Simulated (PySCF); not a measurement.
Geometry:
```json
{"atom": "Ti1", "x (Å)": "-0.046", "y (Å)": "-0.001", "z (Å)": "-1.304"}
{"atom": "C2", "x (Å)": "-1.177", "y (Å)": "-0.084", "z (Å)": "0.724"}
{"atom": "C3", "x (Å)": "-0.431", "y (Å)": "1.119", "z (Å)": "0.710"}
{"atom": "C4", "x (Å)": "0.939", "y (Å)": "0.770", "z (Å)": "0.652"}
{"atom": "C5", "x (Å)": "1.038", "y (Å)": "-0.643", "z (Å)": "0.650"}
{"atom": "C6", "x (Å)": "-0.272", "y (Å)": "-1.174", "z (Å)": "0.700"}
{"atom": "H7", "x (Å)": "-2.264", "y (Å)": "-0.162", "z (Å)": "0.709"}
{"atom": "H8", "x (Å)": "-0.841", "y (Å)": "2.127", "z (Å)": "0.722"}
{"atom": "H9", "x (Å)": "1.777", "y (Å)": "1.463", "z (Å)": "0.581"}
{"atom": "H10", "x (Å)": "1.963", "y (Å)": "-1.215", "z (Å)": "0.587"}
{"atom": "H11", "x (Å)": "-0.543", "y (Å)": "-2.228", "z (Å)": "0.697"}
{"atom": "H12", "x (Å)": "1.561", "y (Å)": "-0.036", "z (Å)": "-1.872"}
{"atom": "H13", "x (Å)": "-0.844", "y (Å)": "1.435", "z (Å)": "-1.754"}
{"atom": "H14", "x (Å)": "-0.880", "y (Å)": "-1.415", "z (Å)": "-1.760"}
```

Geometry: PBE0-D3(BJ)/def2-SVP; GIAO absolute shieldings from PySCF 2.14, gas phase, non-relativistic, averaged over equivalent atoms.

At PBE/pcSseg-1 (pcSseg-2 on Ti) (198 basis functions, 110 s wall time (97 s CPU) on 1 thread of an AMD EPYC, shared host):
| atoms | σ (ppm) |
| --- | --- |
| Ti1 | -1524.1 |
| C2/C3/C4/C5/C6 | 61.6 |
| H7/H8/H9/H10/H11 | 24.55 |
| H12/H13/H14 | 25.21 |

What do these become at B3LYP/pcSseg-1 (pcSseg-2 on Ti)?

## Answers


| atoms | σ at B3LYP/pcSseg-1 (pcSseg-2 on Ti) | change |
| --- | --- | --- |
| Ti1 | -1508.2 | +15.9 |
| C2/C3/C4/C5/C6 | 58.1 | -3.5 |
| H7/H8/H9/H10/H11 | 24.71 | +0.16 |
| H12/H13/H14 | 25.52 | +0.31 |

The largest change is at Ti1 (Ti bonded to 5 C, 3 H). Cost: 198 basis functions, 54 s wall time on 1 thread of an AMD EPYC, shared host.

The averaged C atoms aren't alike in the static structure (σ from 48 to 74 ppm); the average presumes fast exchange among these sites.
